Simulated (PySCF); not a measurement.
One ligand Y is varied and pulled off as a radical: Cd(NH2)1–Y. Isolated molecules, 0 K electronic values unless said otherwise. One relaxed conformer stands for each flexible species; it need not be the lowest. Multiplicities are imposed; where one is given, others were not computed. Strings in code marks are SMILES.

The LUMO from two functionals at the same geometries (PBE-D3(BJ)/def2-SVP), both in PySCF: PBE-D3(BJ)/def2-TZVP and B3LYP-D3(BJ)/def2-TZVP. B3LYP has the VWN-RPA correlation part, as in Gaussian. 

```csv
species,PBE-D3(BJ)/def2-TZVP (eV),B3LYP-D3(BJ)/def2-TZVP (eV)
Y = Br,-2.39,-1.87
Y = OH ([Cd(NH2)(OH)]),-1.92,-1.41
Y = NH2 ([Cd(NH2)2]),-1.50,-1.03
Y = OCH3 ([Cd(NH2)(OCH3)]),-1.95,-1.42
Y = N(CH3)2 ([Cd(NH2)(N(CH3)2)]),-1.54,-1.03
Y = SH ([Cd(NH2)(SH)]),-1.91,-1.41
```

Over these rows, drawn at random from the members with no instability flagged (it was tested for open shells, ions and some series alone), PBE minus B3LYP-D3(BJ): mean -0.51 eV, from -0.53 eV to -0.47 eV.
